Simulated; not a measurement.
The numbers below are computed, except where a source is named.
All-electron atom: Cn in [Rn] 5f14 6d10 7s2 (a chosen configuration; the ground configuration is not known).

Code: a radial shooting solver on a logarithmic mesh with Libxc functionals. Model: scalar-relativistic Kohn-Sham, r2SCAN, spin-polarised, spherical densities, finite nucleus; meta-GGA in the generalised Kohn-Sham scheme; Fermi nuclear charge, rms radius 6.07 fm (estimated from 0.836 A^(1/3) + 0.57 fm).

Energy parts (hartree):
| part | energy |
|---|---|
| total | -46915.1857 |
| kinetic | 62086.9283 |
| electron-nucleus | -125042.0253 |
| Hartree | 16722.0015 |
| exchange-correlation | -682.0902 |

Orbitals (lengths in bohr, moments of r in powers of bohr; <r^-3> diverges for s and p1/2; r(max) is where P^2 peaks):
orbital  occ.  eigenvalue (hartree)      <r^4>    r(max)  <r^-3>
1s          2             -7068.276  6.225e-08  0.005268       -
2s          2             -1440.363  7.571e-06   0.03428       -
2p          6             -1082.117  9.221e-06   0.03184  116200
3s          2             -386.5167  0.0002696   0.09929       -
3p          6             -290.7513  0.0004016    0.1079   30640
3d         10             -232.4280  0.0003253   0.08954    2680
4s          2             -110.5204   0.005029    0.2203       -
4p          6             -79.48582   0.008178    0.2465    8909
4d         10             -57.20275   0.009992    0.2494   735.6
4f         14             -36.54296   0.009117    0.2105   172.1
5s          2             -28.51853    0.07384    0.4402       -
5p          6             -18.27747     0.1343    0.5037    2509
5d         10             -10.15763     0.2305    0.5536   184.0
5f         14              -2.70565     0.5765    0.6118   31.41
6s          2              -5.05085      1.314    0.8739       -
6p          6              -2.30013      3.459     1.062   494.2
6d         10              -0.30894      23.51     1.389   19.55
7s          2              -0.35328      72.06     2.070       -

The highest occupied level is 6d at -8.407 eV. The density falls to 0.001 e/bohr^3 at r = 4.27 bohr. Summed over all electrons, <r^2> = 77.53 bohr^2, which gives a Langevin (diamagnetic) susceptibility term of -61.4 x 10^-6 cm^3/mol.

The run behind this took 0.29 s of wall time on one thread (processor not recorded).
